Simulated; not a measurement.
`O=C(O)[CH2][GeH3]` + `O=CO` → `O=C[O][GeH3]` + acetic acid  (ligand exchange at a Ge–C bond)

Program: an electronic-structure code. Geometries: PBE0-D4/def2-TZVP. ΔE: electronic, gas phase. CCSD(T)/CBS adds triple-zeta CCSD(T) − MP2 to the extrapolated MP2 energy (def2 sets, frozen cores). This one scheme is used for every species. Functionals use def2-TZVPP. For Ge outer-core shells are correlated without core-valence functions, which leaves a few kJ/mol of doubt a bond. Scalar relativity is left out up to krypton. One conformer a species, not always the lowest.

| level | ΔE (eV) |
| --- | --- |
| B2PLYP | -0.52 |
| MP2/def2-TZVPP | -0.46 |
| CCSD(T)/def2-TZVPP | -0.47 |
| MP2/CBS(def2) | -0.44 |

(1) What does CCSD(T)/CBS give? (Estimate.)

Largest T1 diagnostic among the species: 0.016.

## Answers

(1) The calculation gave: -0.45 eV. The listed levels differ from it by -0.07, -0.01, -0.02, 0.01 eV.

In def2-TZVPP, CCSD(T) changes the Hartree–Fock value by +0.15 eV (the triples alone add +0.01 eV) and MP2 changes it by +0.16 eV.

CCSD(T)/CBS has its own doubt, a few kJ/mol and more with outer-core shells, so smaller differences from it don't rank the levels.

Wall-clock times of runs on species here (5 to 11 atoms): PBE0-D4/def2-TZVPP single point (4 runs), 1.1 to 2.6 s each on 2 to 4 threads; PBE0-D4/def2-TZVP vibrational analysis (3 runs), 43 to 85 s each on 2 threads. They ran on various AMD EPYC, Arm Neoverse and Intel Xeon processors (where recorded). Some hosts were shared, and the program was a development build.
